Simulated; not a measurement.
All-electron atom: neutral actinium in [Rn] 6d1 7s2. Method: Dirac Kohn-Sham, PBE, spin-unpolarised, spherical densities, point nucleus; open shells fill j = l - 1/2 first; computed with a radial shooting solver on a logarithmic mesh with Libxc functionals.

Normalised radial functions P(r) = r R(r) (large component), r in bohr:

r           6p1/2
0.0024     0.0198
0.003879   0.0329
0.006268   0.0553
0.01013    0.0904
0.0165     0.1354
0.02667    0.1591
0.0431     0.0915
0.06965   -0.1058
0.1135    -0.2128
0.1834     0.1068
0.2963     0.2757
0.4789    -0.3199
0.7802    -0.2383
1.261      0.7071
2.038      0.7542
3.293      0.2232
5.364      0.0176
8.669      0.0002
14.01      0.0000

6p1/2: eigenvalue -24.942 eV, 4 radial nodes at r = 0.0553, 0.163, 0.382, 0.883 bohr, <r> = 1.81 bohr, 90 % of the charge inside 2.61 bohr.

Time and hardware: the calculation behind this took 0.23 s of wall time on one thread (processor not recorded).
